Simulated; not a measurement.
Values are calculated unless marked as measured or tabulated.
Species: neutral tungsten. Configuration: [Xe] 4f13.5 5d4 6s2 6p0.5 (fractional occupations, a model configuration).

Level of theory: scalar-relativistic Kohn-Sham, SCAN, spin-polarised, spherical densities, finite nucleus; open shells are filled with parallel spins first (spin-orbit coupling, left out, can overturn this in heavy ions); meta-GGA in the generalised Kohn-Sham scheme; Fermi nuclear charge, rms radius 5.3658 fm (a radial shooting solver on a logarithmic mesh with Libxc functionals).

Energy parts (hartree):
part                       energy
total                 -16141.8807
kinetic                17781.1764
electron-nucleus      -39890.3545
Hartree                 6291.0285
exchange-correlation    -323.7311

Orbitals (lengths in bohr, moments of r in powers of bohr; <r^-3> diverges for s and p1/2; r(90%) holds 90 % of the orbital's charge):
| orbital | occ. | eigenvalue (hartree) | <r^-3> | r(90%) | <r> | <1/r> |
|---|---|---|---|---|---|---|
| 1s up | 1 | -2556.532 | - | 0.0334 | 0.01835 | 87.05 |
| 1s down | 1 | -2556.531 | - | 0.0334 | 0.01835 | 87.05 |
| 2s up | 1 | -442.4394 | - | 0.120 | 0.07753 | 20.38 |
| 2s down | 1 | -442.4336 | - | 0.120 | 0.07753 | 20.38 |
| 2p up | 3 | -386.8559 | 19760 | 0.113 | 0.06944 | 18.45 |
| 2p down | 3 | -386.8503 | 19760 | 0.113 | 0.06943 | 18.45 |
| 3s up | 1 | -102.5517 | - | 0.295 | 0.2008 | 7.552 |
| 3s down | 1 | -102.5378 | - | 0.294 | 0.2008 | 7.552 |
| 3p up | 3 | -85.98742 | 4411 | 0.301 | 0.2012 | 6.965 |
| 3p down | 3 | -85.97227 | 4412 | 0.301 | 0.2012 | 6.966 |
| 3d up | 5 | -66.89989 | 564.9 | 0.283 | 0.1825 | 6.572 |
| 3d down | 5 | -66.88466 | 565.0 | 0.283 | 0.1825 | 6.573 |
| 4s up | 1 | -21.57621 | - | 0.644 | 0.4490 | 3.204 |
| 4s down | 1 | -21.54099 | - | 0.644 | 0.4490 | 3.203 |
| 4p up | 3 | -16.11073 | 1024 | 0.693 | 0.4770 | 2.915 |
| 4p down | 3 | -16.07664 | 1023 | 0.693 | 0.4770 | 2.914 |
| 4d up | 5 | -9.16100 | 113.0 | 0.764 | 0.5101 | 2.595 |
| 4d down | 5 | -9.12546 | 112.9 | 0.764 | 0.5100 | 2.595 |
| 4f up | 7 | -1.48840 | 19.39 | 0.990 | 0.5998 | 2.102 |
| 4f down | 6.5 | -1.44579 | 19.49 | 0.982 | 0.5965 | 2.108 |
| 5s up | 1 | -3.13044 | - | 1.52 | 1.061 | 1.259 |
| 5s down | 1 | -3.04571 | - | 1.51 | 1.055 | 1.267 |
| 5p up | 3 | -1.77600 | 149.7 | 1.80 | 1.236 | 1.062 |
| 5p down | 3 | -1.67716 | 152.9 | 1.79 | 1.228 | 1.071 |
| 5d up | 4 | -0.27843 | 7.659 | 3.02 | 1.915 | 0.6857 |
| 6s up | 1 | -0.28497 | - | 4.39 | 2.977 | 0.4264 |
| 6s down | 1 | -0.21349 | - | 4.78 | 3.212 | 0.3925 |
| 6p up | 0.5 | -0.08392 | 10.85 | 6.31 | 4.144 | 0.3060 |

The highest occupied level is 6p up at -2.283 eV. The electron density at the nucleus is 1.515e+06 e/bohr^3 (large components only). The spin density at the nucleus is 5.42 e/bohr^3 (1s -0.22, 2s -0.79, 3s -3.71, 4s 4.02, 5s -12.68, 6s 18.80). Spin moment in Bohr magnetons: 5. The density falls to 0.001 e/bohr^3 at r = 4.88 bohr. Summed over all electrons, <r^2> = 74.11 bohr^2, which gives a Langevin (diamagnetic) susceptibility term of -58.7 x 10^-6 cm^3/mol.

Empty levels of this run are not shown, since the potential may be unsettled where no density lies.

Time and hardware: the run behind this took 2.1 s of wall time on one thread (processor not recorded).
